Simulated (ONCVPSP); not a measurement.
# What the settings do to the ONCV potential of Pu (Z = 94)

Base potential:

- Element: plutonium (Pu)
- Generator: ONCVPSP 4.0.1
- Type: optimised norm-conserving Vanderbilt (ONCV)
- Functional: PBE
- Relativity: fully relativistic
- Frozen core: [Xe] 4f14 5d10
- Valence charge: 16
- Reference configuration: 5f5.5 6s2 6p6 6d0.5 7s2
- Partial waves: 6s+7s: rc 2.35 bohr, ncon 4, nbas 7, qcut 4.1 1/bohr, 3 projectors, debl 0.7 Ha; 6p: rc 2.90 bohr, ncon 4, nbas 7, qcut 5.8 1/bohr, 1 projector; 6d: rc 2.80 bohr, ncon 4, nbas 7, qcut 4.1 1/bohr, 2 projectors, debl 3.5 Ha; 5f: rc 1.45 bohr, ncon 5, nbas 9, qcut 13 1/bohr, 2 projectors, debl 1.3 Ha
- Local potential: polynomial inside 1.25 bohr (lpopt 3, dvloc0 0 Ha)
- Core correction: none

Open shells are filled in proportion to 2j + 1.

All-electron outer shells of the reference configuration (PBE, scalar-relativistic, ld1.x):

```csv
shell,level (eV),outermost node (bohr),outermost maximum (bohr)
5d,-108.03,0.41,0.76
6s,-50.50,0.75,1.29
6p,-23.54,0.85,1.56
7s,-4.13,1.68,3.43
5f,-3.53,0.42,0.98
6d,-1.76,1.03,2.38
```

Cutoffs, loose and tight: the cutoffs (Ha) at which the residual kinetic energy of the hardest occupied pseudo-wave falls to 1 and 0.1 mHa per electron. They do not see the model core or the augmentation charge, which bear on the density cutoff. Test errors are all-electron minus pseudo excitation energies from the reference, over the configurations 5f6 6s2 6p6 6d0 7s2; 5f6 6s2 6p6 6d0 7s1; 5f6 6s2 6p6 6d0 7s0; 5f5 6s2 6p6 6d0 7s2. A dash means not determined; rows that change the core or the reference have their own tests.

A true bound ghost makes a file unfit for plane-wave use even where its test errors are small: the radial tests pick states by their node count and pass the ghost by.

```tsv
change	outcome	cutoff, loose	cutoff, tight	bound ghosts	GHOST(+) flags above zero	largest test error (meV)
base	generated	59 Ha	67 Ha	p3/2	s, d5/2, d3/2	+67
core correction Teter function, fcfact 5.25, rcfact 1.45	generated	59 Ha	67 Ha	p3/2	s, d5/2, d3/2	+57
f: nproj 3	generated	59 Ha	67 Ha	p3/2	s, d5/2, d3/2	+68
d: qcut 2.5	generated	59 Ha	67 Ha	p3/2	s, d5/2	+71
f: rc 1.32	generated	63 Ha	72 Ha	p3/2	s, d5/2, d3/2	+67
d: qcut 4	generated	59 Ha	67 Ha	p3/2	s, d5/2, d3/2	+67
scalar-relativistic	generated	59 Ha	67 Ha	p	s	+71
d: rc 3.44	generated	59 Ha	67 Ha	p3/2	s, d5/2, d3/2	+67
f: debl 0.5	generated	59 Ha	67 Ha	p3/2	s, d5/2, d3/2	+67
reference 5f6 6s2 6p6 7s1; wave 6d: rc 2.80 bohr, ncon 4, nbas 7, qcut 4.1 1/bohr, 2 projectors, debl 3.5 Ha becomes d scattering state at 0.02 Ha: rc 2.80 bohr, ncon 4, nbas 7, qcut 4.1 1/bohr, 2 projectors, debl 3.5 Ha	generated, projector energies reset by the program	59 Ha	67 Ha	p3/2	s, d5/2, d3/2	+324
s: qcut 4.3; p: qcut 6; d: qcut 4.3; f: qcut 13.5	generated	60 Ha	69 Ha	p3/2	s, d5/2, d3/2	+63
```

(1) What comes out with this change to the base: local potential polynomial inside 1.40 bohr (lpopt 3, dvloc0 0 Ha)?

(2) What comes out with this change to the base: all radii scaled by about 1.12 (s 2.64, p 3.26, d 3.14, f 1.62 bohr); local potential polynomial inside 1.40 bohr (lpopt 3, dvloc0 0 Ha)?

## Answers

(1) outcome: generated; cutoff, loose: 59 Ha; cutoff, tight: 67 Ha; bound ghosts: none; GHOST(+) flags above zero: s, d5/2; largest test error (meV): +32.

(2) outcome: generated; cutoff, loose: 54 Ha; cutoff, tight: 61 Ha; bound ghosts: none; GHOST(+) flags above zero: s; largest test error (meV): +42.

Run times: 13 timed runs behind this took 9.1 to 14 s of wall time each (median 12 s), on one thread (processor not recorded).
